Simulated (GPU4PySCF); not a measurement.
Mo(Cp)2(Cl)2 (C₁₀H₁₀Cl₂Mo), SMILES [Cl][Mo+2][Cl].c1[cH-]ccc1.[cH-]1cccc1 (of its parts, which are bonded in the computed structure), neutral, multiplicity 1.

Geometry: B3LYP-D3(BJ)/def2-TZVP. The spin state was assumed, not searched. The isomer is the one that the SMILES or the coordinates give; other isomers of the formula were not compared. The def2 effective core potentials stand for the cores of Mo; spin–orbit coupling is left out.

Two levels are set side by side: TDDFT-PBE/def2-SVPD (GPU4PySCF) and TDDFT-B3LYP/def2-SVPD (GPU4PySCF). Vertical, same geometry. The lowest singlet is HOMO→LUMO 100 % with PBE and HOMO→LUMO 97 % with the other functional; states are paired by order. Differences are taken from unrounded values.

```
quantity                              TDDFT-B3LYP  TDDFT-PBE  TDDFT-PBE minus TDDFT-B3LYP
------------------------------------  -----------  ---------  ---------------------------
lowest singlet excitation (eV)               1.99       1.89                        -0.09
lowest triplet excitation (TDA) (eV)         1.62       1.57                        -0.05
```

A lower first singlet is the usual sign of a functional without exact exchange. Differences between two approximate levels are no errors against the true value.
